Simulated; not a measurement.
Reactions of CH₉BSSi₂, SMILES `BS[SiH2][SiH2]C`.

Calculated with an electronic-structure code (gas phase, PBE0-D4/def2-TZVP geometries, no zero-point term in ΔE). CCSD(T)/CBS adds triple-zeta CCSD(T) − MP2 to the extrapolated MP2 energy (def2 sets, frozen cores). This one scheme is used for every species. DFT in def2-TZVPP. For As outer-core shells are correlated without core-valence functions, which leaves a few kJ/mol of doubt a bond. Scalar relativity is left out up to krypton. One conformer a species, not always the lowest.

```csv
reaction,ωB97M-V (kJ/mol)
`BS[SiH2][SiH2]C` + `CCS` → `C[SiH2]C(C)S` + `BS[SiH3]`,6
`BS[SiH2][SiH2]C` + `[SiH3][SiH3]` → `BS[SiH2][SiH2][SiH3]` + `C[SiH3]`,-9
`BS[SiH2][SiH2]C` + H₂ → `BS[SiH3]` + `C[SiH3]`,-21
`BS[SiH2][SiH2]C` + `BS` → `BS[SiH2]C` + `BS[SiH3]`,-53
`BS[SiH2][SiH2]C` + H–F → `C[SiH2][SiH2]F` + `BS`,-71
`BS[SiH2][SiH2]C` → `BS[SiH3]` + `C[SiH]`,230
`BS[SiH2][SiH2]C` + H₂O → `C[SiH2][SiH2]O` + `BS`,-26
`BS[SiH2][SiH2]C` + `O[AsH2]` → `C[SiH2][AsH]O` + `BS[SiH3]`,-26
`BS[SiH2][SiH2]C` → `BC([SiH3])S[SiH3]`,132
`BS[SiH2][SiH2]C` + CH₄ → `BS[SiH2]C` + `C[SiH3]`,0
```

Give the CCSD(T)/CBS values in the same order. (An estimate is asked.)

Computed: 10, -9, -15, -51, -64, 239, -19, -23, 137, 5 kJ/mol.

Largest T1 diagnostic: 0.015, for `BS[SiH2][SiH2][SiH3]`.

Wall-clock times of runs on species here: PBE0-D4/def2-TZVP vibrational analysis (15 runs), 0.15 s to 5.1 min each. They ran on 2 to 4 threads of various AMD EPYC, Arm Neoverse and Intel Xeon processors (where recorded). Some shared hosts; development build.
